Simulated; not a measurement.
Consider the formal exchange of groups at the Si–N bond: `N[Si](N)(N)O` + `N=C(O)F` → `N[Si](N)(O)F` + `N=C(N)O`.

Isolated molecules relaxed with PBE0-D4/def2-TZVP; ΔE leaves out vibrations. CCSD(T)/CBS adds triple-zeta CCSD(T) − MP2 to the extrapolated MP2 energy (def2 sets, frozen cores). One conformer a species, not always the lowest.

| species | MP2/def2-QZVPP energy (Eh) |
| --- | --- |
| `N[Si](N)(N)O` | -532.62132 |
| `N=C(O)F` | -268.81910 |
| `N[Si](N)(O)F` | -576.54794 |
| `N=C(N)O` | -224.94027 |

Question: Work out ΔE.

Answer: ΔE = (-576.54794) + (-224.94027) − (-532.62132) − (-268.81910) = -0.04779 Eh = -125.5 kJ/mol. CCSD(T)/CBS gives -122.5 kJ/mol.

Largest T1 diagnostic among the species: 0.013.

From PBE to PBE0 (25 % exact exchange), in def2-TZVPP and without D4, ΔE moves by −3.7 kJ/mol. Leaving LDA and LC-ωPBE aside and taking each functional with its dispersion term where it has one, the values, not all of them listed here, spread over 12.6 kJ/mol, from BHLYP-D4 to revPBE-D4. At CCSD(T), def2-SVP lies +9.8 kJ/mol from the extrapolated value and def2-TZVPP +5.2 kJ/mol.

Wall times of runs on species here (6 to 12 atoms): revPBE-D4/def2-TZVPP single point (4 runs), 1.6 to 2 s each; PBE0-D4/def2-TZVP vibrational analysis (4 runs), 36 s to 2.8 min each. They ran on 2 to 4 threads of Arm Neoverse V1 or Arm Neoverse V2. The hosts were shared, so the times are rough. The program was a development build.
